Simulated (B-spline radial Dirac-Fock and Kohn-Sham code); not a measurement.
**Fm²⁺: input and output of one calculation**

ΔSCF core binding energies without Breit or QED terms, calculated with a radial atomic solver.

Input (task.json):

```json
{"items": [{"Z": 100, "q": 2, "cfg": [[1, 0, 2], [2, 0, 2], [2, 1, 6], [3, 0, 2], [3, 1, 6], [3, 2, 10], [4, 0, 2], [4, 1, 6], [4, 2, 10], [4, 3, 14], [5, 0, 2], [5, 1, 6], [5, 2, 10], [5, 3, 12], [6, 0, 2], [6, 1, 6]], "A": 257, "rrms": 5.8852, "do": "settings", "holes": ["K", "L3", "M5"],
  "settings": [{"rel": "dirac", "method": "hf", "nuc": "fermi", "radius_factor": 1.0, "rmax": 45.0, "h": 0.3, "order": 8, "points": 10, "c_factor": 10.0, "maxit": 60, "damp": 0.5, "ndamp": 3, "tol": 1e-08}]}]}
```

Command: `python xray2_run.py task.json out`

Ground-state iterations:

```
iter   energy (Ha)        error
   1   -31287.23865792  4.59e+00
   2   -31292.43584850  8.83e-01
   3   -31306.43736691  1.66e-01
   4   -31306.78269070  6.03e-02
   5   -31306.82189728  1.34e-02
   6   -31306.82364872  2.72e-03
   7   -31306.82377359  7.73e-04
   8   -31306.82378809  7.59e-04
   9   -31306.82379788  4.23e-05
  10   -31306.82379791  5.82e-07
```

The ground state converged in 10 iterations, with total energy -31306.82380 Ha, virial ratio 1.99843 and highest orbital energy -35.95 eV. ΔSCF binding energies: K (1s) 120262.0 eV, L3 (2p3/2) 20684.9 eV, M5 (3d5/2) 4653.5 eV.
